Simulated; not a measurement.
Species: C3H10OSi, SMILES `CC(C)[SiH2]O` (charge 0, multiplicity 1).

Give a relaxed geometry from PBE0-D4/def2-TZVP.

Several could match; the one computed here: the end point of this relaxation (other conformers can exist; outside a Z-matrix the atoms follow the SMILES, hydrogens last).
Z-matrix (Å, degrees):
```
C
H 1 1.0979
C 1 1.5258 2 108.52
H 3 1.0934 1 111.93 2 57.31
H 3 1.0948 4 107.35 1 122.22
H 3 1.0952 4 107.85 5 115.16
C 1 1.5265 2 108.64 3 -121.52
H 7 1.0935 1 112.11 2 -58.51
H 7 1.0946 8 107.53 1 -122.29
H 7 1.0947 8 107.57 9 -115.16
Si 1 1.8757 2 106.47 3 120.04
O 11 1.6525 1 113.01 2 -61.40
H 12 0.9573 11 117.55 1 -78.20
H 11 1.4850 12 105.66 13 161.05
H 11 1.4948 14 109.64 12 118.64
```
